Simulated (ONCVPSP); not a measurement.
# An odd input for ONCVPSP 4.0.1 (titanium)

Command:

```bash
oncvpsp.x < Ti.dat > Ti.out
```

Input:

```
# ATOM AND REFERENCE CONFIGURATION
# atsym  z   nc   nv     iexc    psfile
  Ti 22.00    3    4  -106131      upf
#
#   n    l    f
    1    0    2.00
    2    0    2.00
    2    1    6.00
    3    0    2.00
    3    1    6.00
    3    2    2.00
    4    0    1.00
#
# PSEUDOPOTENTIAL AND OPTIMIZATION
# lmax
    3
#
#   l,   rc,      ep,       ncon, nbas, qcut
    0    1.60    0.00    4    9    8.60
    1    1.10    0.00    5   10    7.60
    2    1.90    0.00    5   10    7.10
    3    1.60    0.39    5    9    6.70
#
# LOCAL POTENTIAL
# lloc, lpopt,  rc(5),   dvloc0
    4    7    0.85    4.00
#
# VANDERBILT-KLEINMAN-BYLANDER PROJECTORs
# l, nproj, debl
    0    2    1.90
    1    1    1.30
    2    3    1.40
    3    2    1.20
#
# MODEL CORE CHARGE
# icmod, fcfact, rcfact
    0    0.00    0.00
#
# LOG DERIVATIVE ANALYSIS
# epsh1, epsh2, depsh
   -4.00    5.00    0.02
#
# OUTPUT GRID
# rlmax, drl
    6.00    0.01
#
# TEST CONFIGURATIONS
# ncnf
    4
# nvcnf
#   n    l    f
    4
    3    0    2.00
    3    1    6.00
    3    2    2.00
    4    0    2.00
#
    4
    3    0    2.00
    3    1    6.00
    3    2    2.00
    4    0    0.00
#
    4
    3    0    2.00
    3    1    6.00
    3    2    1.00
    4    0    0.00
#
    4
    3    0    1.00
    3    1    6.00
    3    2    2.00
    4    0    2.00
#
```

This is an input that runs to its end, with one change: lpopt set to 7. The unchanged file is no sound one. Note: no bound ghost flagged; GHOST(+) flagged for d at 109.1 eV.

How does the run end?

The program refuses the input: "test_data: must have 1 <= lpopt <= 5".

```
ONCVPSP  (Optimized Norm-Conservinng Vanderbilt PSeudopotential)
scalar-relativistic version 4.0.1

test_data: must have 1 <= lpopt <= 5
ERROR: test_data found   1 ERROR; stopping
```
